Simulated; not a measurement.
Values are calculated unless marked as measured or tabulated.
Ionisation ladder of xenon, from Xe44+ to Xe53+. Each ion is in the ground configuration listed by NIST, and IE = E(next ion) - E(this ion), with E = 0 for the bare nucleus. Level of theory: scalar-relativistic Kohn-Sham, exchange-only LDA, spin-polarised, spherical densities, point nucleus; open shells are filled with parallel spins first (spin-orbit coupling, left out, can overturn this in heavy ions) (a radial shooting solver on a logarithmic mesh with Libxc functionals).

species  configuration  IE, Delta-SCF (eV)  -e(HOMO) (eV)     HOMO  IE, NIST (eV)    kind  error (eV)
Xe44+             [Ne]              7765.9         7654.7       2p           7660  theory      +105.9
Xe45+     [He] 2s2 2p5              7992.5         7881.9  2p down           7889  theory      +103.5
Xe46+     [He] 2s2 2p4              8215.1         8107.1  2p down           8144  theory       +71.1
Xe47+     [He] 2s2 2p3              8520.9         8404.6    2p up           8382  theory      +138.9
Xe48+     [He] 2s2 2p2              8756.8         8641.1    2p up           8971  theory      -214.2
Xe49+     [He] 2s2 2p1              8988.5         8875.5    2p up           9243  theory      -254.5
Xe50+         [He] 2s2              9585.4         9500.6       2s           9581  theory        +4.4
Xe51+         [He] 2s1              9813.9         9727.7    2s up         9810.4  theory        +3.5
Xe52+             [He]               40307          39963       1s        40271.7  theory       +34.9
Xe53+              1s1               41279          40931    1s up        41299.9  theory       -21.1

Reference values: NIST Atomic Spectra Database (exp. = measured, semi-emp. = semi-empirical, theory = theoretical value adopted there). The ionisation energy per charge of the ion left behind rises most, in proportion, at Xe52+ ([He]), from 188.73 to 760.50 eV. Open shells are spherical and high-spin; term and fine-structure splittings are not resolved. Spin-orbit splitting is averaged out at the scalar-relativistic level. Nuclear size, the Breit interaction and QED, all absent here, shift the 1s and 2s values of heavy ions.

Run times: 10 timed runs behind this needed 0.03 to 0.1 s of wall time each (median 0.07 s), on one thread (processor not recorded).
